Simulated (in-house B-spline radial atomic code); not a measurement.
Radial electron density of Pa4+, [Rn] (5f5/2)1. Level of theory: Dirac-Hartree-Fock, average of the jj configuration, Fermi nucleus of rms radius 5.69952 fm; calculated with an all-electron radial atomic-structure program (B-spline basis).

Columns: r (bohr), 4πr²n(r) (electrons per bohr), bar.

```
 0.00034    4.679 #
0.000424    6.489 ##
0.000527    8.894 ##
0.000656    12.13 ###
0.000816    16.41 ####
 0.00102    22.15 ######
 0.00126    29.16 #######
 0.00157    38.36 ##########
 0.00196    49.85 ############
 0.00244    63.44 ################
 0.00303    78.81 ####################
 0.00377    95.57 ########################
 0.00469    112.2 ############################
 0.00584    126.8 ################################
 0.00727    136.8 ##################################
 0.00905    140.3 ###################################
  0.0113    136.7 ##################################
   0.014    129.2 ################################
  0.0174    123.3 ###############################
  0.0217    126.5 ################################
   0.027      142 ####################################
  0.0336    163.5 #########################################
  0.0418    175.7 ############################################
   0.052    167.3 ##########################################
  0.0648    147.6 #####################################
  0.0806    142.5 ####################################
     0.1    159.9 ########################################
   0.125    169.3 ##########################################
   0.155    142.1 ####################################
   0.193    107.4 ###########################
   0.241    109.2 ###########################
   0.299    122.1 ###############################
   0.373    99.57 #########################
   0.464    59.98 ###############
   0.577    41.03 ##########
   0.718    35.82 #########
   0.893    26.31 #######
    1.11    16.13 ####
    1.38    10.84 ###
    1.72    7.426 ##
    2.14    3.831 #
    2.67    1.236 
    3.32   0.2338 
    4.13  0.02282 
    5.14 0.0009999 
    6.39 1.741e-05
```

On this grid the curve has 4 maxima, near 0.00905, 0.0418, 0.125, 0.299 bohr.

The 5f5/2 radial function P(r) = rR(r), positive near the nucleus, with its small component Q(r) (sign convention: Q ≈ (P' + κP/r)/2c):

| r (bohr) | P | Q |
| --- | --- | --- |
| 0.0217 | 0.001858 | 0.001812 |
| 0.0336 | 0.007777 | 0.004925 |
| 0.052 | 0.02922 | 0.01163 |
| 0.0806 | 0.09342 | 0.02243 |
| 0.125 | 0.2336 | 0.03193 |
| 0.193 | 0.4049 | 0.02836 |
| 0.299 | 0.3844 | 0.008008 |
| 0.464 | -0.05437 | -0.01238 |
| 0.718 | -0.6749 | -0.01624 |
| 1.11 | -0.9185 | -0.008728 |
| 1.72 | -0.6584 | -0.00224 |
| 2.67 | -0.2613 | -3.749e-05 |
| 4.13 | -0.0462 | 9.179e-05 |
| 6.39 | -0.002148 | 7.514e-06 |

Time and hardware: the calculation behind this took 1.3 s of wall time on one thread (processor not recorded).
